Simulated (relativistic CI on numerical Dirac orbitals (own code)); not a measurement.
**Slater and spin-orbit integrals, U66+**

Computed by Dirac-Coulomb-Breit CI, orbitals from a KLI potential per configuration, a model potential for QED, unscaled Slater integrals (own radial code, finite nucleus).

Slater integrals F^k, G^k are unscaled and averaged over j, outside the closed core [Ne]; ζ comes from projecting the Hamiltonian with its Breit term on Σ l·s of the shell.

- 3s²3p⁶3d⁸: F^2(3d,3d) = 772650, F^4(3d,3d) = 498770, ζ(3d) = 619350 cm⁻¹; <r>(3d) = 0.1319, <r^2>(3d) = 0.02019 (bohr units).
- 3s²3p⁵3d⁹: ζ(3p) = 5.0545e+06, F^2(3p,3d) = 673970, G^1(3p,3d) = 720790, G^3(3p,3d) = 478940, ζ(3d) = 615800 cm⁻¹; <r>(3p) = 0.145, <r^2>(3p) = 0.02453, <r>(3d) = 0.1321, <r^2>(3d) = 0.02023 (bohr units).
- 3s²3p⁴3d¹⁰: F^2(3p,3p) = 664300, ζ(3p) = 5.0534e+06 cm⁻¹; <r>(3p) = 0.1451, <r^2>(3p) = 0.02455 (bohr units).

Question: Give the Racah parameters of the d shell in 3s²3p⁶3d⁸.

Answer: B = F²/49 − 5F⁴/441 = 10113 cm⁻¹ and C = 35F⁴/441 = 39585 cm⁻¹.

Averages of the first 10 configurations, taken without configuration mixing, which lowers the lowest level and can move excited configurations by several eV; other configurations of the list can lie among them:

```json
{"Configuration": "3s²3p⁶3d⁸", "Parity": "even", "States": "45", "Average energy above the lowest level (eV)": "162.3"}
{"Configuration": "3s²3p⁵3d⁹", "Parity": "odd", "States": "60", "Average energy above the lowest level (eV)": "1090.2"}
{"Configuration": "3s²3p⁴3d¹⁰", "Parity": "even", "States": "15", "Average energy above the lowest level (eV)": "2029.0"}
{"Configuration": "3s3p⁶3d⁹", "Parity": "even", "States": "20", "Average energy above the lowest level (eV)": "2058.3"}
{"Configuration": "3p⁶3d¹⁰", "Parity": "even", "States": "1", "Average energy above the lowest level (eV)": "3969.0"}
{"Configuration": "3s3p⁵3d¹⁰", "Parity": "odd", "States": "12", "Average energy above the lowest level (eV)": "2984.0"}
{"Configuration": "3s²3p⁶3d⁷4s", "Parity": "even", "States": "240", "Average energy above the lowest level (eV)": "3065.1"}
{"Configuration": "3s²3p⁶3d⁷4p", "Parity": "odd", "States": "720", "Average energy above the lowest level (eV)": "3433.5"}
{"Configuration": "3s²3p⁴3d⁹4s", "Parity": "even", "States": "300", "Average energy above the lowest level (eV)": "4908.0"}
{"Configuration": "3s²3p⁶3d⁷4d", "Parity": "even", "States": "1200", "Average energy above the lowest level (eV)": "3787.8"}
```

The run behind this needed 1.6 s of wall time on one thread (processor not recorded).
